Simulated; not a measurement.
The same ligand exchange along the group B, Ga, In.

Computed with an electronic-structure code on PBE0-D4/def2-TZVP structures; ΔE is electronic, products minus reactants. CBS: MP2 limit from def2 TZ/QZ plus the TZ coupled-cluster correction, frozen cores. This one scheme is used for every species. Functionals use def2-TZVPP. def2 core potentials past Kr. For Ga, In outer-core shells are correlated without core-valence functions, which leaves a few kJ/mol of doubt a bond. Scalar relativity is left out up to krypton. Each species was taken in one conformer, which may not be the lowest.

```
                                                reaction  B2PLYP (kJ/mol)  CCSD/CBS(def2) (kJ/mol)  MP2/CBS(def2) (kJ/mol)  PBE-D4 (kJ/mol)
                       `COB(C)S` + H–F → `COB(C)F` + H₂S              -79                      -73                     -59              -64
`C[O][Ga]([CH3])[SH]` + H–F → `C[O][Ga]([CH3])[F]` + H₂S               -4                        6                      13                7
`C[O][In]([CH3])[SH]` + H–F → `C[O][In]([CH3])[F]` + H₂S               15                       22                      30               20
```

Question: Give the CCSD(T)/CBS values in the same order. (An estimate is asked.)

Answer: the program gave: -67, 9, 24 kJ/mol.

Largest T1 diagnostic: 0.016, for `C[O][In]([CH3])[F]`.

Wall times of runs on species here: PBE0-D4/def2-TZVP vibrational analysis (8 runs), 1.2 s to 3.4 min each. They ran on 2 to 4 threads of various AMD EPYC and Arm Neoverse processors (where recorded), plus one NVIDIA H100 GPU for 3 of the runs. Some shared hosts and GPUs; development build.
